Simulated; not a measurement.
Reactions of C₂H₅BBrCl, SMILES `CCB(Cl)Br`.

Computed with an electronic-structure code on PBE0-D4/def2-TZVP structures; ΔE is electronic, products minus reactants. CCSD(T)/CBS adds triple-zeta CCSD(T) − MP2 to the extrapolated MP2 energy (def2 sets, frozen cores). This one scheme is used for every species. Functionals use def2-TZVPP. For Br outer-core shells are correlated without core-valence functions, which leaves a few kJ/mol of doubt a bond. Scalar relativity is left out up to krypton. One conformer a species, not always the lowest.

```json
{"reaction": "`CCB(Cl)Br` + HBr → `ClB(Br)Br` + ethane", "ωB97X-V (kcal/mol)": "-12.7", "CCSD(T)/CBS(def2) (kcal/mol)": "-13.4"}
{"reaction": "`CCB(Cl)Br` + H₂ → `ClBBr` + ethane", "ωB97X-V (kcal/mol)": "-3.1", "CCSD(T)/CBS(def2) (kcal/mol)": "-2.5"}
{"reaction": "`CCB(Cl)Br` + H₂S → `CCB(S)Br` + HCl", "ωB97X-V (kcal/mol)": "2.7", "CCSD(T)/CBS(def2) (kcal/mol)": "1.8"}
{"reaction": "`CCB(Cl)Br` + H–F → `FB(Cl)Br` + ethane", "ωB97X-V (kcal/mol)": "-30.2", "CCSD(T)/CBS(def2) (kcal/mol)": "-27.5"}
{"reaction": "`CCB(Cl)Br` + HCl → `ClB(Cl)Br` + ethane", "ωB97X-V (kcal/mol)": "-15.5", "CCSD(T)/CBS(def2) (kcal/mol)": "-15.0"}
{"reaction": "`CCB(Cl)Br` + H–F → `CCB(F)Br` + HCl", "ωB97X-V (kcal/mol)": "-14.1", "CCSD(T)/CBS(def2) (kcal/mol)": "-11.8"}
{"reaction": "`CCB(Cl)Br` + H₂ → `CB(Cl)Br` + CH₄", "ωB97X-V (kcal/mol)": "-18.0", "CCSD(T)/CBS(def2) (kcal/mol)": "-17.6"}
{"reaction": "`CCB(Cl)Br` + `COCCO` → `COCCOC` + `CB(Cl)Br`", "ωB97X-V (kcal/mol)": "9.6", "CCSD(T)/CBS(def2) (kcal/mol)": "11.2"}
{"reaction": "`CCB(Cl)Br` + NH₃ → `NB(Cl)Br` + ethane", "ωB97X-V (kcal/mol)": "-28.2", "CCSD(T)/CBS(def2) (kcal/mol)": "-27.1"}
{"reaction": "`CCB(Cl)Br` + H₂S → `CCB(S)Cl` + HBr", "ωB97X-V (kcal/mol)": "0.5", "CCSD(T)/CBS(def2) (kcal/mol)": "1.0"}
```

Largest T1 diagnostic: 0.012, for `CCB(S)Cl`.

Wall-clock times of runs on species here (2 to 16 atoms): PBE0-D4/def2-TZVPP single point (20 runs), 0.05 to 4.9 s each on 2 to 4 threads, plus one NVIDIA H100 GPU for one of the runs; PBE0-D4/def2-TZVP vibrational analysis (19 runs), 0.15 s to 3.9 min each on 2 to 4 threads, plus one NVIDIA H100 GPU for one of the runs. They ran on various AMD EPYC and Arm Neoverse processors (where recorded). Some hosts and some GPUs were shared, so the times are rough. The program was a development build.
